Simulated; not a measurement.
Born–Oppenheimer molecular dynamics of H6O3SSn (11 atoms, charge 0, multiplicity 1). It starts at the highest image of a converged band. Of that band: Neighbouring images differ by up to 1.5 eV, so the band resolves the path poorly. A vibrational analysis at the climbing image gives one clearly imaginary mode, 1270i cm⁻¹: a first-order saddle point.

The calculation used RKS BLYP-D4/def2-SVP.

```
ensemble                      : NVE (velocity Verlet)
time step                     : 0.5 fs
steps asked                   : 200
starting velocities drawn for : 300 K
seed                          : 3929
```

First frame:

```xyz
11
Properties=species:S:1:pos:R:3
Sn -0.218 -0.194 -0.141
S 1.486 0.513 1.905
O -0.465 -1.901 -1.205
O -1.853 -0.465 1.015
O -0.509 1.625 -0.961
H 1.971 0.169 0.364
H 1.737 -0.126 -0.654
H 1.255 1.802 1.515
H 0.272 -1.986 -1.847
H -2.247 -1.323 0.747
H -1.430 1.885 -0.739
```

Question: How far do the bonds stretch over the last three quarters of this one trajectory? (Pairs bonded in most of those frames.)

Answer: 
```csv
bond,mean (Å),spread (Å),shortest,longest
Sn1–O3,2.038,0.014,2.01,2.06
Sn1–O4,2.023,0.031,1.98,2.07
Sn1–O5,2.019,0.028,1.98,2.06
Sn1–H7,1.775,0.124,1.58,1.98
S2–H6,1.383,0.067,1.28,1.48
S2–H8,1.367,0.033,1.31,1.42
O3–H9,0.980,0.004,0.97,0.99
O4–H10,0.984,0.030,0.94,1.03
O5–H11,0.984,0.027,0.94,1.02
```

Mean temperature of the second half: 944 K. The conserved energy stayed within 0.28 meV per atom of its start (net change 0.01 meV per atom), so the integration is sound. The system heated up, since it started high on the potential surface and ran downhill. A run of 0.1 ps of so small a system gives no equilibrium averages. The orbitals stay closed-shell, which can raise the energy where a bond breaks towards radicals; this wasn't checked here.

Time of the run: 3.3 min on 2 threads of AMD EPYC 9R45 96-Core Processor (Zen 5), with other jobs on the host, peak memory 0.18 GiB.
